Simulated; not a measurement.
Species: Pu+. Configuration: [Xe] 4f14 5d10 5f6 6p6 7s1 6f2 (not the ground configuration). Calculated with a radial shooting solver on a logarithmic mesh with Libxc functionals: scalar-relativistic Kohn-Sham, HCTH/407, spin-unpolarised, spherical densities, finite nucleus; Fermi nuclear charge, rms radius 5.8948 fm.

Local quantities along the radius. ELF = 1/(1 + alpha^2) is the electron localisation function; alpha = (tau - tau_W)/tau_unif compares the Pauli kinetic energy density with that of the uniform gas. tau is taken from the large components.

```
   r/bohr * ELF (the largest magnitude, 1, reaches the edge; | marks zero)
 0.001044 |                                                      *
 0.001462 |                                                      *
 0.002062 |                                                      *
 0.002885 |                                                      *
 0.004037 |                                                      *
 0.005649 |                                                     *
 0.007905 |                                                   *
  0.01106 |                                        *
  0.01548 |                     *
  0.02166 |                   *
  0.03055 |                                  *
  0.04275 |                                       *
  0.05983 |                         *
  0.08372 |                      *
   0.1172 |                                     *
   0.1639 |                        *
   0.2294 |                       *
    0.321 |                                      *
   0.4528 |                  *
   0.6336 |                             *
   0.8867 |                              *
    1.241 |                 *
    1.736 |                       *
     2.43 |         *
      3.4 |  *
    4.758 |*
    6.711 |*
    9.391 *
    13.14 *
    18.39 *
```

On this mesh the ELF has minima near r = 0.018, 0.071, 0.19, 0.54, 1.2 bohr, which separate the shells, and maxima near 0.043 (0.74), 0.12 (0.70), 0.32 (0.72), 0.75 (0.66), 1.7 (0.43).

The calculation behind this took 0.22 s on one thread of AMD EPYC 7R43. The host was shared with other jobs.
